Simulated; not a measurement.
What each rung costs, and what it gives

Saddle point of C₅H₁₅OSi, doublet (C₄H₁₂Si (C[Si](C)(C)C) + CH₃O ([CH3][O]) → C₄H₁₁Si ([CH2][Si]([CH3])([CH3])[CH3]) + CH₄O ([CH3][OH]); bonds formed: H1–O7; bonds broken: H1–C2), PBE0-D4/def2-TZVP structure:

```xyz
22
angstrom
H 1.5587 -0.1246 0.2109
C 0.8266 -1.0603 -0.1940
Si -0.8849 -0.3996 0.1785
C -1.1331 1.1821 -0.7923
C -1.0024 -0.0581 2.0137
C -2.1687 -1.6726 -0.3295
O 2.3274 0.8326 0.4979
C 2.9057 1.2876 -0.6787
H 1.0888 -1.1847 -1.2465
H 1.1681 -1.9172 0.3892
H -0.3863 1.9271 -0.5044
H -1.0442 1.0087 -1.8685
H -2.1228 1.6078 -0.6044
H -0.2317 0.6549 2.3178
H -1.9771 0.3617 2.2768
H -0.8639 -0.9724 2.5969
H -3.1769 -1.3035 -0.1200
H -2.0350 -2.6099 0.2165
H -2.1080 -1.8936 -1.3981
H 2.1693 1.6429 -1.4119
H 3.5609 0.5443 -1.1511
H 3.5293 2.1469 -0.3987
```

Barriers are electronic and count from the start structure reached by relaxing down the imaginary mode. Spin–orbit coupling is left out.

Computed with an electronic-structure code (basis: as named in each row); correlated methods freeze the cores; orbitals are unrestricted. B3LYP uses VWN-RPA correlation. Extrapolation: Hartree–Fock as exp(−7.88 √X), correlation as X^−2.97.

Times are rough, for one single point on 4 threads of a shared host (AMD EPYC 7R13), with one NVIDIA H100 (or a share of it) where marked.

The estimate by CCSD(T) at an estimated basis limit (MP2 extrapolated from triple and quadruple zeta, plus CCSD(T) − MP2 in triple zeta) is 10.86 kcal/mol.

```csv
method,basis,time (s),barrier (kcal/mol),method less estimate
HF,STO-3G,under 1,31.91,21.05
PBE-D4,STO-3G,1,2.33,-8.53
SPW92,def2-SVP,2,-5.30,-16.16
B3LYP-D4,6-31G,3,9.39,-1.47
PBE-D4,def2-SVP,3,2.16,-8.71
B3LYP-D4,def2-TZVPP,3 (H100),8.26,-2.61
SPW92,def2-TZVPP,4 (H100),-4.60,-15.47
CAM-B3LYP-D4,def2-TZVPP,4 (H100),10.23,-0.63
BHLYP-D4,def2-TZVPP,4 (H100),15.22,4.36
BLYP-D4,def2-TZVPP,4 (H100),4.19,-6.67
r2SCAN-D4,def2-TZVPP,4 (H100),5.80,-5.07
r2SCAN0-D4,def2-TZVPP,4 (H100),10.42,-0.44
B2PLYP,def2-TZVPP,4 (H100),9.89,-0.97
PBE-D4,def2-TZVPP,5 (H100),2.74,-8.12
wB97X-V,def2-TZVPP,5 (H100),11.63,0.76
PBE0-D4,def2-TZVPP,5 (H100),8.33,-2.53
PBE-QIDH,def2-TZVPP,5 (H100),11.58,0.72
PBE0-D4,def2-SVP,5,8.06,-2.80
CCSD(T),def2-SVP,6 (H100),13.41,2.55
B97M-V,def2-TZVPP,6 (H100),9.64,-1.23
wB97M-V,def2-TZVPP,6 (H100),11.87,1.00
RPA on PBE,def2-TZVPP,8 (H100),11.17,0.31
MP2,def2-QZVPP,11 (H100),10.77,-0.10
wB97M-V,def2-SVP,16,11.27,0.40
CCSD(T),def2-TZVPP,140 (H100),11.39,0.52
```

All methods are single points on the PBE0-D4 structures; a negative value means that the method puts the saddle structure below the start.

No T1 diagnostic of these runs exceeds 0.016. ⟨S²⟩ of the unrestricted Hartree–Fock references: 0.76 to 0.79 (a pure state has 0.75).

Radical steps of this kind take place in plasma deposition and etching.

Labels in which every atom is bracketed show which atoms are joined, not bond orders.
